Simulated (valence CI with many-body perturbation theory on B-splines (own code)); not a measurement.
# Which ion has this spectrum?

A relativistic CI+MBPT calculation for an atom or ion with 40 electrons gives these levels (cm⁻¹):

| J | Parity | E | g |
| --- | --- | --- | --- |
| 0 | even | 0 |  |
| 1 | even | 876006 | 1.49 |
| 4 | even | 940918 | 1.05 |
| 2 | even | 961252 | 1.16 |
| 3 | even | 975571 | 1.08 |
| 2 | even | 1793517 | 1.35 |
| 0 | even | 1798102 |  |
| 4 | even | 1816362 | 1.13 |
| 3 | even | 1824377 | 1.20 |
| 5 | even | 1844019 | 1.08 |
| 6 | even | 1862273 | 1.06 |
| 1 | even | 1872547 | 1.01 |
| 3 | even | 1882436 | 1.03 |
| 4 | even | 1892009 | 1.03 |

The energies are calculated, and their last digits are not significant.

Task: Which is it?
A. Db65+
B. Bh67+
C. Hs68+
D. No62+

Result: A. Db65+, ground level (4d3/2^4) J=0.

Run time: the run behind this took 43 s on one thread of Intel Xeon at 2.3 GHz. The host was shared with other jobs.
